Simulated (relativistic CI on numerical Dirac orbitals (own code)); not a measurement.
## Crystal-field levels of Hs⁶⁺, 6d2

Calculated by Dirac-Coulomb-Breit CI, orbitals from a KLI potential per configuration, a model potential for QED, valence Slater integrals scaled by 0.8, one configuration in a parametric crystal field (own radial code).

Field parameters in Wybourne normalisation: Oh B⁴₀ = 21Dq, B⁴₄ = √(5/14) B⁴₀. The field is a parameter set, without covalency.

S and J are read from ⟨S²⟩ = S(S + 1) and ⟨J²⟩ = J(J + 1) of each level; they are not fictitious spins.

Oh, 10Dq = 11150 cm⁻¹, the lowest 16 levels:

| E (cm⁻¹) | Degeneracy | Irrep | S | J |
| --- | --- | --- | --- | --- |
| 0.0 | 2 | E | 0.91 | 2.09 |
| 1154 | 3 | T2 | 0.86 | 2.13 |
| 15022 | 1 | A1 | 0.83 | 1.50 |
| 17866 | 3 | T1 | 0.99 | 3.05 |
| 20402 | 3 | T2 | 0.87 | 3.14 |
| 23676 | 1 | A2 | 1.00 | 3.00 |
| 25011 | 2 | E | 0.53 | 2.65 |
| 28823 | 3 | T2 | 0.70 | 2.53 |
| 29436 | 3 | T1 | 0.87 | 3.30 |
| 29856 | 1 | A1 | 0.88 | 3.57 |
| 31005 | 2 | E | 0.82 | 3.61 |
| 32724 | 3 | T2 | 0.54 | 3.50 |
| 33299 | 3 | T1 | 0.89 | 2.33 |
| 44517 | 1 | A1 | 0.37 | 3.70 |
| 46490 | 2 | E | 0.78 | 3.45 |
| 47620 | 3 | T1 | 0.49 | 3.97 |

Oh, 10Dq = 37950 cm⁻¹, the lowest 10 levels:

```json
{"E (cm⁻¹)": "0.0", "Degeneracy": "2", "Irrep": "E", "S": "0.91", "J": "2.40"}
{"E (cm⁻¹)": "926", "Degeneracy": "3", "Irrep": "T2", "S": "0.89", "J": "2.45"}
{"E (cm⁻¹)": "12427", "Degeneracy": "1", "Irrep": "A1", "S": "0.81", "J": "2.76"}
{"E (cm⁻¹)": "14705", "Degeneracy": "3", "Irrep": "T1", "S": "0.99", "J": "3.15"}
{"E (cm⁻¹)": "20895", "Degeneracy": "3", "Irrep": "T2", "S": "0.37", "J": "3.28"}
{"E (cm⁻¹)": "22098", "Degeneracy": "2", "Irrep": "E", "S": "0.31", "J": "3.00"}
{"E (cm⁻¹)": "38948", "Degeneracy": "1", "Irrep": "A1", "S": "0.61", "J": "3.26"}
{"E (cm⁻¹)": "44245", "Degeneracy": "1", "Irrep": "A2", "S": "1.00", "J": "3.00"}
{"E (cm⁻¹)": "46266", "Degeneracy": "3", "Irrep": "T2", "S": "0.94", "J": "2.80"}
{"E (cm⁻¹)": "48352", "Degeneracy": "3", "Irrep": "T1", "S": "0.94", "J": "3.15"}
```

Oh, 10Dq = 29000 cm⁻¹, the lowest 16 levels:

```
E (cm⁻¹)  Degeneracy  Irrep     S     J
     0.0           2      E  0.91  2.32
    1085           3     T2  0.88  2.37
   13158           1     A1  0.81  2.58
   15534           3     T1  0.99  3.13
   21154           3     T2  0.46  3.28
   22842           2      E  0.35  2.93
   36636           1     A2  1.00  3.00
   37805           1     A1  0.81  3.27
   39112           3     T2  0.91  2.75
   40974           3     T1  0.93  3.17
   42147           2      E  0.93  3.38
   46115           3     T2  0.55  3.06
   46229           3     T1  0.87  2.50
   47340           1     A1  0.57  2.65
   57107           2      E  0.93  3.07
   59476           3     T1  0.43  3.91
```

Oh, 10Dq = 20100 cm⁻¹, the lowest 10 levels:

| E (cm⁻¹) | Degeneracy | Irrep | S | J |
| --- | --- | --- | --- | --- |
| 0.0 | 2 | E | 0.91 | 2.21 |
| 1220 | 3 | T2 | 0.87 | 2.27 |
| 14077 | 1 | A1 | 0.81 | 2.23 |
| 16621 | 3 | T1 | 0.99 | 3.09 |
| 21171 | 3 | T2 | 0.63 | 3.24 |
| 23814 | 2 | E | 0.41 | 2.83 |
| 29677 | 1 | A2 | 1.00 | 3.00 |
| 33043 | 3 | T2 | 0.83 | 2.67 |
| 34263 | 1 | A1 | 0.95 | 3.24 |
| 34446 | 3 | T1 | 0.91 | 3.20 |

The free-ion ground term has S = 1. Every field shown keeps that spin.

Levels of this model without a field, named by their leading LS term (the scale mimics covalency, so terms lie below those of the real free ion): ³F2 0, ³P0 14963, ³F3 18485, ³P2 26201, ³F4 27437, ³P1 28508, ¹G4 44179, ³P2 48340 cm⁻¹.
